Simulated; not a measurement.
Born–Oppenheimer molecular dynamics of ClH$_{5}$SiZn (8 atoms, charge 0, multiplicity 1). It starts at the highest image of a converged band. Of that band: Beside the main top the profile has a ripple of under 15 meV (maxima at images 1, 3), which may be a very shallow well or noise. Neighbouring images differ by up to 2.2 eV, so the band resolves the path poorly. A vibrational analysis at the climbing image gives one clearly imaginary mode, 606i cm⁻¹: a first-order saddle point.

All numbers below come from RKS BLYP-D4/def2-SVP.

* ensemble: NVE (velocity Verlet)
* time step: 0.5 fs
* steps asked: 200
* starting velocities drawn for: 100 K
* seed: 6449

Frames 0.5 fs apart, positions in Å, forces in eV/Å.

Velocities at 35.0 fs (Å/ps):

```
Zn -2.57 1.79 -1.99
H -11.45 -28.95 -5.38
Cl 1.54 -3.00 1.84
H 20.38 -6.70 -20.14
Si 3.84 1.28 3.19
H -5.39 1.35 -6.34
H 1.35 19.59 29.29
H 0.31 -31.47 -21.84
```

```xyz
8
Properties=species:S:1:pos:R:3:forces:R:3 time_fs=35.0 energy_less_start_eV=-0.277 T=458
Zn -1.461 -0.180 -1.290 -1.35 0.60 -0.97
H -0.069 -2.051 0.109 -0.48 -0.27 -0.25
Cl -1.125 -2.649 -0.453 0.57 -0.89 0.59
H 0.456 -0.532 -0.147 0.29 0.34 0.25
Si 0.414 0.951 0.203 1.17 0.49 0.69
H -0.486 1.214 1.408 0.27 -0.24 -0.41
H 1.912 1.216 0.562 -0.61 -0.05 0.08
H 0.108 1.919 -0.889 0.14 0.02 0.01
8
Properties=species:S:1:pos:R:3:forces:R:3 time_fs=35.5 energy_less_start_eV=-0.293 T=477
Zn -1.463 -0.179 -1.291 -1.35 0.60 -0.96
H -0.075 -2.066 0.106 -0.25 -0.15 -0.13
Cl -1.124 -2.650 -0.452 0.34 -1.02 0.47
H 0.467 -0.535 -0.157 0.28 0.46 0.29
Si 0.416 0.951 0.205 1.23 0.38 0.65
H -0.488 1.214 1.404 0.24 -0.24 -0.40
H 1.912 1.225 0.577 -0.64 -0.06 0.06
H 0.108 1.903 -0.900 0.15 0.04 0.02
8
Properties=species:S:1:pos:R:3:forces:R:3 time_fs=36.0 energy_less_start_eV=-0.306 T=494
Zn -1.464 -0.178 -1.292 -1.35 0.59 -0.96
H -0.082 -2.081 0.103 0.01 -0.01 0.02
Cl -1.123 -2.652 -0.451 0.08 -1.17 0.33
H 0.478 -0.537 -0.166 0.27 0.55 0.32
Si 0.419 0.952 0.207 1.29 0.28 0.60
H -0.490 1.214 1.399 0.21 -0.24 -0.38
H 1.910 1.235 0.592 -0.66 -0.06 0.04
H 0.109 1.887 -0.911 0.15 0.06 0.03
8
Properties=species:S:1:pos:R:3:forces:R:3 time_fs=36.5 energy_less_start_eV=-0.316 T=507
Zn -1.465 -0.177 -1.293 -1.35 0.58 -0.95
H -0.089 -2.097 0.100 0.30 0.14 0.17
Cl -1.122 -2.654 -0.450 -0.21 -1.32 0.18
H 0.490 -0.538 -0.174 0.25 0.62 0.35
Si 0.421 0.953 0.208 1.34 0.19 0.53
H -0.491 1.214 1.394 0.17 -0.23 -0.34
H 1.907 1.244 0.607 -0.65 -0.06 0.03
H 0.110 1.872 -0.922 0.16 0.08 0.04
8
Properties=species:S:1:pos:R:3:forces:R:3 time_fs=37.0 energy_less_start_eV=-0.324 T=517
Zn -1.467 -0.176 -1.294 -1.34 0.58 -0.95
H -0.095 -2.111 0.097 0.59 0.29 0.33
Cl -1.121 -2.655 -0.449 -0.50 -1.47 0.02
H 0.502 -0.537 -0.181 0.23 0.66 0.37
Si 0.423 0.954 0.210 1.38 0.12 0.45
H -0.492 1.212 1.387 0.12 -0.22 -0.29
H 1.902 1.254 0.622 -0.63 -0.05 0.02
H 0.111 1.857 -0.932 0.16 0.10 0.05
8
Properties=species:S:1:pos:R:3:forces:R:3 time_fs=37.5 energy_less_start_eV=-0.330 T=526
Zn -1.468 -0.175 -1.296 -1.34 0.57 -0.94
H -0.100 -2.126 0.095 0.86 0.42 0.48
Cl -1.121 -2.657 -0.448 -0.77 -1.60 -0.13
H 0.515 -0.534 -0.188 0.20 0.67 0.38
Si 0.425 0.954 0.212 1.42 0.07 0.35
H -0.493 1.210 1.380 0.05 -0.21 -0.23
H 1.896 1.263 0.637 -0.59 -0.04 0.01
H 0.113 1.842 -0.943 0.17 0.12 0.07
8
Properties=species:S:1:pos:R:3:forces:R:3 time_fs=38.0 energy_less_start_eV=-0.338 T=537
Zn -1.470 -0.174 -1.297 -1.33 0.56 -0.93
H -0.103 -2.139 0.094 1.07 0.52 0.59
Cl -1.120 -2.659 -0.447 -0.98 -1.69 -0.24
H 0.529 -0.530 -0.194 0.18 0.66 0.39
Si 0.428 0.955 0.214 1.44 0.04 0.25
H -0.493 1.208 1.373 -0.01 -0.19 -0.16
H 1.888 1.272 0.652 -0.54 -0.03 0.01
H 0.115 1.827 -0.953 0.17 0.13 0.09
8
Properties=species:S:1:pos:R:3:forces:R:3 time_fs=38.5 energy_less_start_eV=-0.350 T=552
Zn -1.472 -0.173 -1.298 -1.32 0.55 -0.92
H -0.103 -2.151 0.094 1.21 0.58 0.66
Cl -1.119 -2.661 -0.446 -1.11 -1.74 -0.31
H 0.542 -0.524 -0.199 0.16 0.63 0.40
Si 0.431 0.956 0.216 1.45 0.03 0.15
H -0.494 1.205 1.365 -0.09 -0.18 -0.09
H 1.879 1.281 0.667 -0.47 -0.01 0.01
H 0.118 1.812 -0.964 0.18 0.15 0.11
8
Properties=species:S:1:pos:R:3:forces:R:3 time_fs=39.0 energy_less_start_eV=-0.367 T=574
Zn -1.473 -0.172 -1.299 -1.31 0.54 -0.91
H -0.100 -2.161 0.096 1.23 0.59 0.67
Cl -1.119 -2.664 -0.445 -1.13 -1.73 -0.33
H 0.557 -0.517 -0.202 0.14 0.56 0.39
Si 0.433 0.957 0.217 1.45 0.03 0.04
H -0.494 1.202 1.357 -0.17 -0.16 -0.02
H 1.869 1.290 0.683 -0.39 0.01 0.02
H 0.121 1.798 -0.974 0.18 0.16 0.14
8
Properties=species:S:1:pos:R:3:forces:R:3 time_fs=39.5 energy_less_start_eV=-0.390 T=603
Zn -1.475 -0.171 -1.300 -1.29 0.52 -0.90
H -0.095 -2.170 0.100 1.15 0.54 0.63
Cl -1.118 -2.666 -0.444 -1.04 -1.66 -0.28
H 0.571 -0.508 -0.205 0.12 0.48 0.38
Si 0.436 0.957 0.219 1.43 0.06 -0.07
H -0.495 1.198 1.348 -0.24 -0.14 0.05
H 1.858 1.299 0.698 -0.30 0.03 0.03
H 0.124 1.785 -0.983 0.19 0.17 0.17
8
Properties=species:S:1:pos:R:3:forces:R:3 time_fs=40.0 energy_less_start_eV=-0.415 T=635
Zn -1.477 -0.170 -1.302 -1.28 0.51 -0.90
H -0.086 -2.178 0.105 0.96 0.45 0.52
Cl -1.118 -2.668 -0.443 -0.86 -1.55 -0.18
H 0.586 -0.499 -0.207 0.10 0.37 0.37
Si 0.439 0.958 0.221 1.39 0.10 -0.16
H -0.497 1.194 1.340 -0.32 -0.13 0.12
H 1.847 1.308 0.713 -0.20 0.06 0.04
H 0.128 1.771 -0.992 0.19 0.19 0.19
8
Properties=species:S:1:pos:R:3:forces:R:3 time_fs=40.5 energy_less_start_eV=-0.440 T=667
Zn -1.478 -0.169 -1.303 -1.26 0.50 -0.89
H -0.075 -2.185 0.112 0.70 0.32 0.38
Cl -1.117 -2.671 -0.442 -0.59 -1.41 -0.05
H 0.601 -0.488 -0.208 0.09 0.25 0.35
Si 0.443 0.959 0.223 1.34 0.16 -0.25
H -0.500 1.190 1.332 -0.38 -0.12 0.17
H 1.834 1.317 0.729 -0.09 0.09 0.06
H 0.133 1.758 -1.001 0.20 0.20 0.22
```

Of the whole run (100 fs, mean temperature of the second half 1499 K): The conserved energy stayed within 0.066 meV per atom of its start (net change -0.015 meV per atom), so the integration is sound. The system heated up, since it started high on the potential surface and ran downhill. A run of 0.1 ps of so small a system gives no equilibrium averages. The orbitals stay closed-shell, which can raise the energy where a bond breaks towards radicals; this wasn't checked here.

Run time: 5.3 min on 2 threads of Arm Neoverse V1, on a shared host, peak memory 0.13 GiB.
